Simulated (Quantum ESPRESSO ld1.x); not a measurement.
Results of a calculation; reference values are marked as such.
All-electron atom: Cm+ in [Rn] 5f7 7s1.75 6d0.25 (fractional occupations, a model configuration). Code: ld1.x of Quantum ESPRESSO 7.5. Model: Dirac Kohn-Sham, PW91, spin-unpolarised, spherical densities, point nucleus; open shells are shared between the two j in proportion to 2j + 1.

Normalised radial functions P(r) = r R(r) (large component), r in bohr:

r            7p3/2
0.0005228   0.0001
0.0007433   0.0003
0.001065    0.0005
0.001515    0.0010
0.002154    0.0018
0.003063    0.0033
0.00439     0.0061
0.006243    0.0108
0.008876    0.0182
0.01272     0.0292
0.01809     0.0422
0.02572     0.0523
0.03658     0.0485
0.05243     0.0170
0.07455    -0.0377
0.106      -0.0728
0.1519     -0.0240
0.216       0.0791
0.3072      0.0786
0.4368     -0.0747
0.626      -0.1391
0.8902      0.0529
1.266       0.2415
1.814       0.1319
2.58       -0.2076
3.668      -0.4857
5.216      -0.4763
7.476      -0.2567
10.63      -0.0595
15.11      -0.0058
21.66      -0.0002
30.8       0.0000

7p3/2 (empty): eigenvalue -5.536 eV, 5 radial nodes at r = 0.0590, 0.165, 0.375, 0.827, 2.11 bohr, <r> = 4.93 bohr, 90 % of the charge inside 7.13 bohr.

Cost: the run behind this took 2.7 s of wall time on one thread (processor not recorded).
